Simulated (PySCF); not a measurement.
Job file and geometry (Å, from GFN2-xTB) of an NMR shielding run on SMILES Cl[Si@](CCl)(Br)CBr, C$_{2}$H$_{4}$Br$_{2}$Cl$_{2}$Si, GIAO PBE0/pcSseg-1 NMR shielding, non-relativistic, gas phase in PySCF; density fitting, a coarse starting grid and PySCF grid level 2 are the driver's defaults:

```
$ OMP_NUM_THREADS=1 python probes_run.py task.json out

{"job": {"kind": "nmr", "xc": "PBE0", "basis": "pcSseg-1"}, "charge": 0, "multiplicity": 1}
Cl     1.315527    -1.189669     1.817698
C      1.469222    -0.592990     0.133598
Si     0.163197     0.765620    -0.158826
Cl     0.407025     2.315291     1.099363
Br     0.389038     1.412937    -2.267551
C     -1.592243     0.046925     0.052924
Br    -1.814637    -1.589158    -0.998934
H      2.485622    -0.221612     0.016822
H      1.339711    -1.452192    -0.522045
H     -1.791528    -0.226234     1.086000
H     -2.365511     0.733754    -0.285013
```

Q: Write the output of this run.

A: 
```
coarse grid: 53960 points
cycle   1  E = -6435.1704069821  dE = -1.762e+00  |g| = 1.011e+00  |ddm| = 3.428e+00
cycle   2  E = -6435.1694256898  dE =  9.813e-04  |g| = 5.966e-01  |ddm| = 9.787e-01
cycle   3  E = -6435.2091869748  dE = -3.976e-02  |g| = 2.169e-01  |ddm| = 7.756e-01
cycle   4  E = -6435.2209996606  dE = -1.181e-02  |g| = 6.074e-02  |ddm| = 2.928e-01
cycle   5  E = -6435.2217002417  dE = -7.006e-04  |g| = 1.126e-02  |ddm| = 6.149e-02
cycle   6  E = -6435.2217328430  dE = -3.260e-05  |g| = 2.402e-03  |ddm| = 1.376e-02
cycle   7  E = -6435.2217341297  dE = -1.287e-06  |g| = 9.309e-04  |ddm| = 2.832e-03
final grid: 105472 points
cycle   8  E = -6435.2217549584  dE =  1.638e-07  |g| = 1.289e-03  |ddm| = 2.497e-03
cycle   9  E = -6435.2217544676  dE =  4.908e-07  |g| = 1.883e-03  |ddm| = 2.793e-03
cycle  10  E = -6435.2217553653  dE = -8.977e-07  |g| = 1.356e-04  |ddm| = 1.672e-03
cycle  11  E = -6435.2217553684  dE = -3.114e-09  |g| = 1.222e-05  |ddm| = 1.408e-04
cycle  12  E = -6435.2217553684  dE = -3.274e-11  |g| = 5.689e-06  |ddm| = 1.715e-05
converged SCF energy = -6435.2217553684

GIAO shielding tensors (ppm)
atom      isotropic    diamagn.    paramagn.     s11        s22        s33       span
  0 Cl     924.379    1145.995    -221.617    825.005    845.289   1102.842    277.836
  1 C      149.594     252.134    -102.540    126.873    136.637    185.273     58.400
  2 Si     318.990     874.339    -555.349    289.843    322.104    345.023     55.180
  3 Cl     891.717    1147.017    -255.300    818.329    870.673    986.149    167.820
  4 Br    2528.068    3124.379    -596.311   2321.542   2422.927   2839.734    518.193
  5 C      156.245     251.329     -95.084    131.487    152.358    184.890     53.402
  6 Br    2411.534    3121.876    -710.342   2069.138   2115.436   3050.028    980.890
  7 H       28.575      28.302       0.273     22.222     29.013     34.491     12.269
  8 H       27.881      29.217      -1.336     23.945     27.530     32.168      8.223
  9 H       28.442      28.938      -0.497     22.381     27.568     35.376     12.995
 10 H       28.753      28.209       0.544     22.271     27.949     36.039     13.769
```

Relativistic effects, spin–orbit coupling among them, are left out; they matter for Br and for the light atoms bonded to it.

Size and cost of the density-fitted run: 208 basis functions, 39 s wall time on 1 thread of an Arm Neoverse V2, shared host; peak memory 1.1 GiB.
